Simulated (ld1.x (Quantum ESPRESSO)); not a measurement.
Pseudopotential generation for zinc (Zn): TM semilocal, PBE, scalar-relativistic.

```
Element                 : Zn (Z = 30)
Generator               : ld1.x (Quantum ESPRESSO) 7.5
Type                    : norm-conserving Troullier–Martins (semilocal form)
Functional              : PBE
Relativity              : scalar-relativistic
Frozen core             : [Ar]
Valence charge          : 12
Reference configuration : 3d10 4s2 4p0
Partial waves           : 4p (bound, empty): rc 3.40 bohr; 3d (bound): rc 0.85 bohr; 4s (bound): rc 2.10 bohr
Local potential         : the s channel
Core correction         : none
```

All-electron outer shells of the reference configuration (PBE, scalar-relativistic, ld1.x):

```json
{"shell": "3s", "level (eV)": "-129.23", "outermost node (bohr)": "0.28", "outermost maximum (bohr)": "0.59"}
{"shell": "3p", "level (eV)": "-83.40", "outermost node (bohr)": "0.25", "outermost maximum (bohr)": "0.59"}
{"shell": "3d", "level (eV)": "-10.14", "outermost node (bohr)": "–", "outermost maximum (bohr)": "0.57"}
{"shell": "4s", "level (eV)": "-5.98", "outermost node (bohr)": "0.85", "outermost maximum (bohr)": "2.09"}
{"shell": "4p", "level (eV)": "-1.12", "outermost node (bohr)": "0.92", "outermost maximum (bohr)": "3.08"}
```

Calculated quality:

| Property | Result |
| --- | --- |
| Ghost test | no extra level below or beside the all-electron valence levels (p, d, s tested); the semilocal form is local in each channel, so this says nothing of the separable form that plane-wave codes build from it (spherical-Bessel basis up to 400 Ry, 20 bohr box) |
| Largest excitation error | -198 meV (all-electron minus pseudo) for 3d8 4s0 4p0, out of 7 test configurations |

Generation and tests took about 1.1 s on one core of a shared server CPU.
